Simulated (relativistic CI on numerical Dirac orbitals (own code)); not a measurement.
Line list: Forbidden lines, Pa10+

Calculated at this level of theory: Dirac-Coulomb-Breit CI, KLI orbitals optimised for each configuration, QED by a radiative potential, unscaled Slater integrals (own radial code, finite nucleus).

CI space (outside the closed core [Xe] 4f14): 5d10 6s2 6p, 5d10 6s2 5f, 5d10 6s 6p2, 5d10 6s2 6d, 5d10 6p3, 5d10 6s 6p 6d, 5d10 6s 5f2, 5d10 6s 6p 5f, 5d10 6s2 6f, 5d10 6s2 7s, 5d10 6p2 5f, 5d10 6s2 6g, 5d10 6s 6p 6f, 5d9 6s2 6p 5f, 5d10 6s2 7p, 5d10 6p2 6d, 5d10 6s2 5g, 5d10 6s 6d2, 5d10 6s 6p 6g, 5d10 6s2 7d, 5d10 6s 6p 7s, 5d10 6p 5f 6d, 5d10 6p2 7s, 5d10 6s 5f 6f, 5d10 6s2 8s, 5d10 6s 6d 7s, 5d10 6p 5f 7s, 5d10 6p 5f2, 5d10 5f3, 5d10 5f2 6d, 5d10 5f2 6f, 5d10 6s 5f 6d, 5d10 5f 6d2, 5d10 6p 6d2, 5d10 6d3, 5d10 6d2 6f, 5d10 6s 5f 7s, 5d10 5f 6d 7s, 5d10 5f2 7s, 5d10 6s 5f 5g, 5d10 5f 5g 6d, 5d10 5f2 5g, 5d10 6p 6f2, 5d10 5f 6f2, 5d10 6d 6f2, 5d10 6f3. Double excitations out of closed p, d and f shells are left out; levels of such configurations are missing from the list, as are those of other unlisted configurations, and high levels can miss mixing partners. Some configurations lack a partner that the ground configuration has and come out too high, among them 5d9 6s2 6p 5f, 5d10 6s2 7s, 5d10 6s2 6g, 5d10 6s2 7p, 5d10 6s2 5g.

```
λ vac (nm)                       Lower                       Upper  Type   A (s⁻¹)  log gf
    52.475   5d10 6s 6p 5f 4G_7/2 [11]    5d10 6s 5f2 2I_11/2 [62]    E2  1.57e+03   -6.11
    54.474   5d10 6s 6p 5f 2F_7/2 [13]    5d10 6s 5f2 2I_11/2 [62]    E2  2.43e+02   -6.89
    54.631   5d10 6s 6p 5f 4G_7/2 [11]    5d10 6s 5f2 2H_11/2 [55]    E2  2.87e+02   -6.81
    56.603   5d10 6s 6p 5f 4G_9/2 [15]    5d10 6s 5f2 2I_13/2 [61]    E2  4.43e+03   -5.53
    59.376  5d10 6p 5f2 2I°_13/2 [121]     5d10 5f3 2L°_17/2 [322]    E2  3.38e+03   -5.49
    60.468   5d10 6s 6p 5f 2G_7/2 [17]    5d10 6s 5f2 2I_11/2 [62]    E2  4.22e+03   -5.56
    61.818   5d10 6s 6p 5f 4G_7/2 [11]    5d10 6s 5f2 4H_11/2 [42]    E2  8.83e+02   -6.22
    62.078     5d10 6s2 6p 2P°_1/2 [1]     5d10 6s2 5f 2F°_5/2 [4]    E2  6.88e+03   -5.62
    63.349   5d10 6s 6p 5f 2G_7/2 [17]    5d10 6s 5f2 2H_11/2 [55]    E2  1.84e+03   -5.88
    64.611   5d10 6s 6p 5f 2F_7/2 [13]    5d10 6s 5f2 4H_11/2 [42]    E2  7.20e+02   -6.27
    65.454  5d10 6p 5f2 2K°_13/2 [141]     5d10 5f3 2L°_17/2 [322]    E2  1.87e+03   -5.67
    65.711   5d10 6s 6p 5f 4G_9/2 [15]    5d10 6s 5f2 4H_13/2 [46]    E2  1.46e+03   -5.88
    67.461   5d10 6s 6p 5f 4G_9/2 [15]    5d10 6s 5f2 4H_11/2 [42]    E2  3.80e+03   -5.51
    100.65     5d10 6s2 6p 2P°_1/2 [1]     5d10 6s2 6p 2P°_3/2 [2]    E2  1.44e+03   -6.06
    100.65     5d10 6s2 6p 2P°_1/2 [1]     5d10 6s2 6p 2P°_3/2 [2]    M1  8.33e+03   -5.30
    102.01   5d10 6s 6p 5f 4G_7/2 [11]  5d10 6s 6p 5f 4G_11/2 [26]    E2  4.23e+02   -6.10
    109.84   5d10 6s 6p 5f 2F_7/2 [13]  5d10 6s 6p 5f 4G_11/2 [26]    E2  3.00e+02   -6.19
    118.34   5d10 6s 6p 5f 4G_9/2 [15]  5d10 6s 6p 5f 4G_11/2 [26]    E2  2.89e+02   -6.14
    118.34   5d10 6s 6p 5f 4G_9/2 [15]  5d10 6s 6p 5f 4G_11/2 [26]    M1  6.79e+03   -4.77
    127.66   5d10 6s 6p 5f 2G_9/2 [31]    5d10 6s 5f2 2I_13/2 [61]    E2  3.71e+02   -5.90
```

Terms are leading LS components. Brackets give the number of a level in order of energy, since labels repeat. The list gives strong lines, with weight on those to low levels, among the lowest 400 of 2061 levels, so that lines to higher ones, which can be the strongest, are missing. Levels whose partners in the same complex of configurations lie outside the list can be far off, and so can their lines. Rates are taken at the computed energies, electric ones in the length gauge.

At this charge transitions that keep the count of f electrons are usually good to a few per cent. Levels and lines within the n = 5 or 6 shells can be off by up to 10 % or somewhat more, and those that change n by about 2 %, since core polarisation is missing. Levels that differ in their count of f electrons can be misplaced by several ten thousand cm⁻¹, since the correlation energy of f electrons is missing or only estimated; rates across such gaps can be off by orders of magnitude.

(1) From the table, what is the radiative lifetime of 5d10 6s 6p 5f 4G_11/2?

Answers

(1) The listed rates from this level add up to about 7.80e+03 s⁻¹, 99 % of its decay; with all channels τ = 1.27e-04 s.

LS names give the leading component of a level, which can be under half, so a name can repeat, a term be missing and a line seem to break the LS rules.

The run behind this took 8.8 s (wall time) on one thread of Intel Xeon Platinum 8488C (Sapphire Rapids). The host was shared, so the time is rough.
